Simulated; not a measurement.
Reaction (ligand exchange at the Si–S bond): `BN(C)[SiH2]S` + NH₃ → `BN(C)[SiH2]N` + H₂S

Calculated with an electronic-structure code (gas phase, PBE0-D4/def2-TZVP geometries, no zero-point term in ΔE). CCSD(T)/CBS is the MP2 limit (def2-TZVPP, def2-QZVPP) plus CCSD(T) − MP2 in def2-TZVPP, frozen cores. This one scheme is used for every species. Functionals use def2-TZVPP. B3LYP here is the variant with VWN-RPA as its local correlation; programs differ in this. One conformer a species, not always the lowest.

| level | ΔE (kJ/mol) | difference from CCSD(T)/CBS |
| --- | --- | --- |
| PBE-D4 | 7.5 | 6.0 |
| r2SCAN-D4 | 1.9 | 0.4 |
| PBE0-D4 | 5.5 | 4.0 |
| B3LYP-D4 | -1.6 | -3.1 |
| ωB97X-V | -1.3 | -2.8 |
| ωB97M-V | -1.9 | -3.4 |
| B2PLYP | -3.2 | -4.7 |
| PBE | 5.7 | 4.2 |
| r2SCAN | 1.6 | 0.1 |
| PBE0 | 3.7 | 2.2 |
| B3LYP | -4.8 | -6.3 |
| HF/def2-TZVPP | -11.1 | -12.6 |
| MP2/def2-TZVPP | 0.9 | -0.6 |
| SCS-MP2/def2-TZVPP | -2.8 | -4.3 |
| CCSD/def2-TZVPP | -4.3 | -5.8 |
| CCSD(T)/def2-TZVPP | -1.9 | -3.4 |
| HF/def2-QZVPP | -11.8 | -13.3 |
| MP2/def2-QZVPP | 2.6 | 1.1 |
| SCS-MP2/def2-QZVPP | -1.2 | -2.7 |
| HF/CBS(def2) | -11.9 | -13.4 |
| MP2/CBS(def2) | 4.3 | 2.8 |
| CCSD/CBS(def2) | -0.9 | -2.4 |
| CCSD(T)/CBS | 1.5 | 0 |

Largest T1 diagnostic among the species: 0.012.

In def2-TZVPP, CCSD(T) changes the Hartree–Fock value by +9.2 kJ/mol (the triples alone add +2.4 kJ/mol) and MP2 changes it by +12.0 kJ/mol. The D4 term adds +3.3 kJ/mol with B3LYP and +1.7 kJ/mol with PBE0; it sums over pairs of atoms, weighted by their polarisabilities, and B3LYP, whose exchange is more repulsive, gets the larger term.

CCSD(T)/CBS has its own doubt, a few kJ/mol and more with outer-core shells, so smaller differences from it don't rank the levels.

Wall times of runs on species here (3 to 14 atoms): B97M-V/def2-TZVPP single point (2 runs), 0.55 to 1.2 s each on 2 threads; r2SCAN-D4/def2-TZVPP single point (4 runs), 0.45 to 7 s each on 2 to 4 threads; wB97M-V/def2-TZVPP single point (4 runs), 0.7 to 17 s each on 2 to 4 threads; CCSD(T)/def2-TZVPP single point (4 runs), 0.3 s to 4.6 min each on 2 to 4 threads. They ran on various AMD EPYC and Arm Neoverse processors (where recorded). Some hosts were shared, and the program was a development build.
